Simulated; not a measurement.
A set of 12 reactions (ligand exchange), with CCSD(T)/CBS values in kJ/mol:

| reaction | ΔE |
| --- | --- |
| `CN(C)[Si]Br` + H–F → `CN(C)[Si]F` + HBr | -31.8 |
| `O=CO[SiH2][SiH3]` + `O[SiH2]F` → `F[SiH2]O[SiH2][SiH3]` + `O=CO` | -18.5 |
| `C[S][ZnH]` + H–F → `[F][ZnH]` + CH₃SH | 0.0 |
| `CO[SiH](C)Cl` + NH₃ → `C[SiH](N)Cl` + CH₃OH | 45.4 |
| `C/C([SiH3])=N\[SiH3]` + `NC[SiH2]S` → `NC[SiH2]S[SiH3]` + `C/C=N\[SiH3]` | -79.7 |
| `B[Se]C(C)O` + `[AlH2][SH]` → `B[S][AlH2]` + `CC(O)[SeH]` | 31.3 |
| `BC1CO1` + `OCF` → `BOCF` + `C1CO1` | -122.0 |
| `[F][InH2]` + H₂S → `[SH][InH2]` + H–F | -27.1 |
| `NBC1N[SiH2]1` + `CNC` → `CN(C)BN` + `C1N[SiH2]1` | -80.7 |
| `B[SiH2]F` + NH₃ → `N[SiH2]F` + BH₃ | -91.8 |
| `[SiH3][O][GeH2][SiH3]` + `BNC` → `BN(C)[SiH3]` + `[SiH3][O][GeH3]` | -20.6 |
| `NC(F)[SiH2]O` + `[SH][GeH3]` → `O[SiH2][S][GeH3]` + `NCF` | -100.0 |

Computed with an electronic-structure code on PBE0-D4/def2-TZVP structures; ΔE is electronic, products minus reactants. CCSD(T)/CBS adds triple-zeta CCSD(T) − MP2 to the extrapolated MP2 energy (def2 sets, frozen cores). This one scheme is used for every species. Double bonds are as drawn, so ΔE can hold a change between cis and trans. Functionals use def2-TZVPP. B3LYP here is the variant with VWN-RPA as its local correlation; programs differ in this. def2 core potentials past Kr. For Br, Ge, In, Se outer-core shells are correlated without core-valence functions, which leaves a few kJ/mol of doubt a bond. Scalar relativity is left out up to krypton. One conformer a species, not always the lowest.

**Question.** Give the mean, mean absolute and largest difference (level minus CCSD(T)/CBS, kJ/mol) for: PBE-D4, r2SCAN-D4, B3LYP-D4, PBE, r2SCAN, PBE0, HF/def2-TZVPP, MP2/def2-TZVPP, CCSD/def2-TZVPP, CCSD(T)/def2-TZVPP, HF/def2-QZVPP, SCS-MP2/def2-QZVPP, MP2/CBS(def2), CCSD/CBS(def2). (Best estimate.)

**Answer.** Computed: 
```csv
level,mean,mean absolute,largest
PBE-D4,4.7,5.8,18.5
r2SCAN-D4,1.1,3.6,7.0
B3LYP-D4,0.1,3.7,8.7
PBE,4.5,6.6,20.8
r2SCAN,1.0,3.9,7.4
PBE0,1.8,3.9,14.7
HF/def2-TZVPP,-6.6,8.4,-22.6
MP2/def2-TZVPP,-2.5,3.5,-9.5
CCSD/def2-TZVPP,-1.7,2.9,-10.2
CCSD(T)/def2-TZVPP,-0.7,1.7,-5.8
HF/def2-QZVPP,-7.4,9.8,-25.5
SCS-MP2/def2-QZVPP,-3.1,3.7,-9.5
MP2/CBS(def2),-1.7,4.4,-9.5
CCSD/CBS(def2),-1.0,1.5,-4.3
```

The largest T1 diagnostic in the set is 0.018, for `[F][ZnH]` (customary mark 0.02).

CCSD(T)/CBS is a level of theory with its own doubt, and the functionals carry their triple-zeta basis error, so these figures describe this set and don't rank the functionals.

Wall times of runs on species here (2 to 14 atoms): PBE0-D4/def2-TZVPP single point (45 runs), 0.15 to 4.9 s each on 2 to 4 threads, plus one NVIDIA H100 GPU for one of the runs; r2SCAN-D4/def2-TZVPP single point (45 runs), 0.45 to 9 s each on 2 to 4 threads, plus one NVIDIA H100 GPU for one of the runs; PBE0-D4/def2-TZVP relaxation (45 runs), 0.6 s to 4 min each on 2 to 4 threads, plus one NVIDIA H100 GPU for 2 of the runs; PBE0-D4/def2-TZVP vibrational analysis (35 runs), 1.2 s to 3.8 min each on 2 to 4 threads, plus one NVIDIA H100 GPU for one of the runs. They ran on various AMD EPYC, Arm Neoverse and Intel Xeon processors (where recorded). Some hosts and some GPUs were shared with other jobs. The program was a development build.
